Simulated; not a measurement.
Reactions of `C[N](C)[Sc]([NH2])[NH2]`.

Calculated with an electronic-structure code (gas phase, PBE0-D4/def2-TZVP geometries, no zero-point term in ΔE). CCSD(T)/CBS adds triple-zeta CCSD(T) − MP2 to the extrapolated MP2 energy (def2 sets, frozen cores). This one scheme is used for every species. Functionals use def2-TZVPP. For Sc outer-core shells are correlated without core-valence functions, which leaves a few kJ/mol of doubt a bond. Scalar relativity is left out up to krypton. Each species was taken in one conformer, which may not be the lowest.

```json
{"reaction": "`C[N](C)[Sc]([NH2])[NH2]` + H–F → `[NH2][Sc]([NH2])[F]` + `CNC`", "ωB97M-V (kcal/mol)": "-34.1", "CCSD(T)/CBS(def2) (kcal/mol)": "-29.9"}
{"reaction": "`C[N](C)[Sc]([NH2])[NH2]` + NH₃ → `[NH2][Sc]([NH2])[NH2]` + `CNC`", "ωB97M-V (kcal/mol)": "-0.4", "CCSD(T)/CBS(def2) (kcal/mol)": "1.1"}
{"reaction": "`C[N](C)[Sc]([NH2])[NH2]` + H₂O → `[NH2][Sc]([NH2])[OH]` + `CNC`", "ωB97M-V (kcal/mol)": "-19.3", "CCSD(T)/CBS(def2) (kcal/mol)": "-17.4"}
{"reaction": "`C[N](C)[Sc]([NH2])[NH2]` + HCl → `[NH2][Sc]([NH2])[Cl]` + `CNC`", "ωB97M-V (kcal/mol)": "-32.5", "CCSD(T)/CBS(def2) (kcal/mol)": "-30.5"}
{"reaction": "`C[N](C)[Sc]([NH2])[NH2]` + CH₄ → `[CH3][Sc]([NH2])[NH2]` + `CNC`", "ωB97M-V (kcal/mol)": "28.9", "CCSD(T)/CBS(def2) (kcal/mol)": "30.1"}
```

Largest T1 diagnostic: 0.015, for `[NH2][Sc]([NH2])[F]`.

Wall times of runs on species here: PBE0-D4/def2-TZVP vibrational analysis (12 runs), 0.8 s to 4.5 min each. They ran on 2 to 4 threads of various AMD EPYC and Arm Neoverse processors (where recorded), plus one NVIDIA H100 GPU for one of the runs. Some shared hosts and GPUs; development build.
